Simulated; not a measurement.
The numbers below are computed, except where a source is named.
Effect of the nuclear size on the fermium ion Fm+, [Rn] 5f12 7s1. Code: a radial shooting solver on a logarithmic mesh with Libxc functionals. Model: Dirac Kohn-Sham, relativistic LDA (MacDonald-Vosko exchange, VWN5 correlation), spin-unpolarised, spherical densities, finite nucleus; open shells are shared between the two j in proportion to 2j + 1; Fermi nuclear charge, rms radius 5.89 fm. The rms radius is varied about that value; shifts are against it.

rms radius (fm)  total energy shift (eV)  density at nucleus (e/bohr^3)  1s1/2 shift (meV)  2s1/2 shift (meV)  5p1/2 shift (meV)  6s1/2 shift (meV)  6p1/2 shift (meV)  7s1/2 shift (meV)  7p1/2 (empty) shift (meV)
4.7906                              -271                      1.376e+07            -102000             -18700              -31.2              -66.0              -2.92              -5.64                      0.889
5.5792                             -77.6                      1.239e+07             -29000              -5340              -8.95              -18.9             -0.840              -1.61                      0.254
5.8852                                 0                      1.194e+07              0.000              0.000              0.000              0.000              0.000              0.000                      0.000
6.2383                              91.2                      1.147e+07              34100               6270               10.6               22.2              0.992               1.89                     -0.297
7.0799                               315                       1.05e+07             118000              21700               36.6               76.5               3.45               6.53                      -1.02

Slopes of the eigenvalues against <r^2> in GHz/fm^2, as finite differences over the two radii next to the reference (eigenvalue slopes, not the field-shift constants of lines): 1s1/2 1960000, 2s1/2 361000, 5p1/2 606, 6s1/2 1270, 6p1/2 56.9, 7s1/2 109, 7p1/2 (empty) -17.1.

Timing: 5 timed runs behind this took 0.2 s of wall time each, on one thread (processor not recorded).
